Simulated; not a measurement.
Q: The mean radii <r> (bohr) of the occupied orbitals of an atom or ion are listed with their occupations. All-electron calculation, Dirac Kohn-Sham, LDA (Slater exchange, Perdew-Wang correlation), spin-unpolarised, spherical densities, finite nucleus; Fermi nuclear charge, rms radius of each element as measured or else 0.836 A^(1/3) + 0.57 fm. Program: a radial shooting solver on a logarithmic mesh with Libxc functionals.

| orbital | occ. | <r> |
|---|---|---|
| 1s1/2 | 2 | 0.01000 |
| 2s1/2 | 2 | 0.04102 |
| 2p1/2 | 2 | 0.03188 |
| 2p3/2 | 4 | 0.04509 |
| 3s1/2 | 2 | 0.1086 |
| 3p1/2 | 2 | 0.1004 |
| 3p3/2 | 4 | 0.1239 |
| 3d3/2 | 4 | 0.1056 |
| 3d5/2 | 6 | 0.1121 |
| 4s1/2 | 2 | 0.2331 |
| 4p1/2 | 2 | 0.2285 |
| 4p3/2 | 4 | 0.2717 |
| 4d3/2 | 4 | 0.2631 |
| 4d5/2 | 6 | 0.2747 |
| 4f5/2 | 6 | 0.2540 |
| 4f7/2 | 8 | 0.2594 |
| 5s1/2 | 2 | 0.4619 |
| 5p1/2 | 2 | 0.4695 |
| 5p3/2 | 4 | 0.5553 |
| 5d3/2 | 4 | 0.5887 |
| 5d5/2 | 6 | 0.6148 |
| 6s1/2 | 2 | 0.9540 |
| 6p1/2 | 2 | 1.022 |
| 5f5/2 | 6 | 0.7235 |
| 5f7/2 | 8 | 0.7414 |
| 6p3/2 | 4 | 1.265 |
| 6d3/2 | 4 | 1.744 |
| 6d5/2 | 6 | 1.916 |
| 7p1/2 | 1 | 3.378 |

Name the element and its charge. Open shells, if any, fill j = l - 1/2 first.

A: Z = 111, roentgenium, charge 0: Rg in [Rn] 5f14 6d10 7p1. The 1s radius gives Z: for a bare nucleus <r> = (2 gamma + 1)/(2Z) with gamma = sqrt(1 - (Z/c)^2), 0.009788 bohr for Z = 111, and screening makes it slightly larger (0.01000 here). The occupations add up to 111, and the charge is Z minus that.

Cost: the calculation behind this took 0.26 s of wall time on one thread (processor not recorded).
